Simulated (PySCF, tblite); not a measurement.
Isomers of C2H8F3NSi2. All values are computed: GFN2-xTB (tblite) harmonic vibrations without scaling, gas phase. The method is semi-empirical: single wavenumbers can be off by several per cent or more. Modes of hydrogen on silicon can be 10 to 20 % off. One conformer each.

Electronic energies: PBE0/pcSseg-1 single points on the GFN2-xTB geometries (PySCF, gas phase).

```
                   SMILES  electronic energy, lowest = 0 (kJ/mol)
 C[Si@H]([SiH2]N)C(F)(F)F                                   394.9
   C[SiH2]N[SiH2]C(F)(F)F                                   350.6
   CN([SiH3])C[Si](F)(F)F                                     0.0
 CN([SiH3])[SiH2]C(F)(F)F                                   433.9
 FC(F)(F)CN([SiH3])[SiH3]                                   410.0
N[Si@@H](C[SiH3])C(F)(F)F                                   381.4
   CN[SiH2][SiH2]C(F)(F)F                                   472.3
```

**Question.** How do GFN2-xTB zero-point energies change the relative energies?

**Answer.** 
```tsv
SMILES	ZPE (kJ/mol)	of it from modes above 1550 cm⁻¹	electronic (kJ/mol)	with ZPE, lowest = 0 (kJ/mol)	lowest mode (cm⁻¹)	rings
CN([SiH3])C[Si](F)(F)F	271.7	128.2	0.0	0.0	24	0
C[SiH2]N[SiH2]C(F)(F)F	258.2	129.7	350.6	337.1	31	0
N[Si@@H](C[SiH3])C(F)(F)F	256.4	131.4	381.4	366.2	31	0
C[Si@H]([SiH2]N)C(F)(F)F	261.4	135.2	394.9	384.6	23	0
FC(F)(F)CN([SiH3])[SiH3]	250.7	116.7	410.0	389.0	21	0
CN([SiH3])[SiH2]C(F)(F)F	254.7	121.6	433.9	416.9	44	0
CN[SiH2][SiH2]C(F)(F)F	259.4	126.5	472.3	460.1	17	0
```

The zero-point energies span 21.0 kJ/mol, from `FC(F)(F)CN([SiH3])[SiH3]` to `CN([SiH3])C[Si](F)(F)F`. The order is unchanged.

**Question.** And how do the electronic energies of GFN2-xTB itself compare?

**Answer.** `CN([SiH3])C[Si](F)(F)F` 0.0; `C[SiH2]N[SiH2]C(F)(F)F` 397.7; `N[Si@@H](C[SiH3])C(F)(F)F` 491.3; `C[Si@H]([SiH2]N)C(F)(F)F` 513.2; `FC(F)(F)CN([SiH3])[SiH3]` 350.9; `CN([SiH3])[SiH2]C(F)(F)F` 389.7; `CN[SiH2][SiH2]C(F)(F)F` 498.9 kJ/mol, lowest = 0. Against the energies above, taken from the same isomer `CN([SiH3])C[Si](F)(F)F`, the largest difference is 118.3 kJ/mol.

**Question.** What do entropy and thermal enthalpy add at 298.15 K and 1 bar (rigid rotor, harmonic oscillator, one conformer each)?

**Answer.** 
```
                   SMILES  point group  symmetry number  S (J/(mol K))  H − H(0) (kJ/mol)  ZPE + H − H(0) − TS (kJ/mol)
   C[SiH2]N[SiH2]C(F)(F)F           C1                1          460.8              34.07                         154.9
N[Si@@H](C[SiH3])C(F)(F)F           C1                1          458.0              34.17                         154.0
 CN([SiH3])[SiH2]C(F)(F)F           C1                1          455.0              33.57                         152.6
```

Not tabulated: `CN([SiH3])C[Si](F)(F)F` (lowest mode only 24 cm⁻¹); `C[Si@H]([SiH2]N)C(F)(F)F` (lowest mode only 23 cm⁻¹); `FC(F)(F)CN([SiH3])[SiH3]` (lowest mode only 21 cm⁻¹); `CN[SiH2][SiH2]C(F)(F)F` (lowest mode only 17 cm⁻¹).

Wall times with 16 atoms in the input: PBE0/pcSseg-1 NMR shielding in PySCF (7 runs), 33 to 66 s each. They ran on one thread of Arm Neoverse N1 or Arm Neoverse V1. The hosts were shared, so the times are rough.
